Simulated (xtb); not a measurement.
C$_{2}$H$_{6}$Cd, charge +2, singlet, geometry from GFN2-xTB of the parent state (such geometries of metal compounds can be far from the true shape) (a state made from the parent by changing its charge); GFN1-xTB (xtb).

Here is a job for xtb.
```
$ xtb mol.xyz --gfn 1 --chrg 2 --uhf 0 --json

# file mol.xyz
9

Cd    -0.00835718     0.00677890    -0.00900274
C      1.72910751     0.26199186    -1.35527105
H      2.43873465    -0.55641231    -1.22735542
H      2.25222449     1.19548024    -1.14545569
H      1.42109834     0.27822144    -2.40093621
C     -1.68891978    -0.29459000     1.39856313
H     -2.21775363    -1.22344116     1.18258930
H     -2.40816231     0.52243229     1.33762517
H     -1.32612310    -0.34607892     2.42591211
```

Output, abridged:

```
   ID    Z sym.   atoms
    1   48 Cd     1
    2    6 C      2, 6
    3    1 H      3-5, 7-9

           -------------------------------------------------
          |                Calculation Setup                |
           -------------------------------------------------

           -------------------------------------------------
          |                 G F N 1 - x T B                 |
           -------------------------------------------------

          ...................................................
          :                      SETUP                      :
          :.................................................:
          :  # basis functions                  24          :
          :  # atomic orbitals                  24          :
          :  # shells                           18          :
          :  # electrons                        14          :
          :  # halogen bonds                     0          :
          :  max. iterations                   250          :
          :  Hamiltonian                  GFN1-xTB          :
          :  restarted?                      false          :
          :  GBSA solvation                  false          :
          :  PC potential                    false          :
          :  electronic temp.          300.0000000     K    :
          :  accuracy                    1.0000000          :
          :  -> integral cutoff          0.2500000E+02      :
          :  -> integral neglect         0.1000000E-07      :
          :  -> SCF convergence          0.1000000E-05 Eh   :
          :  -> wf. convergence          0.2000000E-04 e    :
          :  Broyden damping             0.4000000          :
          :  net charge                          2          :
          :  unpaired electrons                  0          :
          ...................................................

 iter      E             dE          RMSdq      gap      omega  full diag
   1     -7.1663098 -0.716631E+01  0.565E+00    2.39       0.0  T
   2     -7.1824240 -0.161141E-01  0.341E+00    2.15       1.0  T
   3     -7.1835196 -0.109558E-02  0.587E-01    2.29       1.0  T
   4     -7.1839721 -0.452500E-03  0.174E-01    2.21       1.0  T
   5     -7.1840359 -0.638737E-04  0.208E-02    2.23       1.6  T
   6     -7.1840388 -0.290935E-05  0.967E-04    2.22      34.5  T
   7     -7.1840388 -0.584840E-08  0.227E-04    2.22     146.6  T
   8     -7.1840388 -0.174660E-09  0.650E-06    2.22    5127.1  T
[...]
         :: total energy              -7.081230492391 Eh    ::
[...]
        17                         -0.3665300              -9.9738
        18                         -0.1271415              -3.4597
       ...                                ...                  ...
        24                          0.4019000              10.9363
      -------------------------------------------------------------
                  HL-Gap            0.0817337 Eh            2.2241 eV
             Fermi-level           -0.8424046 Eh          -22.9230 eV

  Mulliken/CM5 charges         n(s)   n(p)   n(d)
     1Cd    0.86988  0.94390   1.038  0.092  0.000
     2C     0.10771 -0.07365   1.128  2.764  0.000
     3H     0.15189  0.19997   0.848  0.000  0.000
     4H     0.15246  0.20058   0.848  0.000  0.000
     5H     0.15300  0.20114   0.847  0.000  0.000
     6C     0.10771 -0.07365   1.128  2.764  0.000
     7H     0.15246  0.20058   0.848  0.000  0.000
     8H     0.15300  0.20114   0.847  0.000  0.000
     9H     0.15189  0.19997   0.848  0.000  0.000

Wiberg/Mayer (AO) data.
largest (>0.10) Wiberg bond orders for each atom

 ---------------------------------------------------------------------------
     #   Z sym  total        # sym  WBO       # sym  WBO       # sym  WBO
 ---------------------------------------------------------------------------
     1  48 Cd   1.180 --     6 C    0.549     2 C    0.549
     2   6 C    3.666 --     3 H    0.958     4 H    0.958     5 H    0.958
                             1 Cd   0.549     6 C    0.225
     3   1 H    0.978 --     2 C    0.958
     4   1 H    0.978 --     2 C    0.958
     5   1 H    0.978 --     2 C    0.958
     6   6 C    3.666 --     9 H    0.958     7 H    0.958     8 H    0.958
                             1 Cd   0.549     2 C    0.225
     7   1 H    0.978 --     6 C    0.958
     8   1 H    0.978 --     6 C    0.958
     9   1 H    0.978 --     6 C    0.958
 ---------------------------------------------------------------------------

Topologies differ in total number of bonds
Writing topology from bond orders to xtbtopo.mol

 dipole moment from electron density (au)
     X       Y       Z
   0.0293  -0.0238   0.0316  total (Debye):    0.125

           -------------------------------------------------
          | TOTAL ENERGY               -7.081230492391 Eh   |
          | GRADIENT NORM               0.068581331190 Eh/α |
          | HOMO-LUMO GAP               2.224087735918 eV   |
           -------------------------------------------------

normal termination of xtb
```
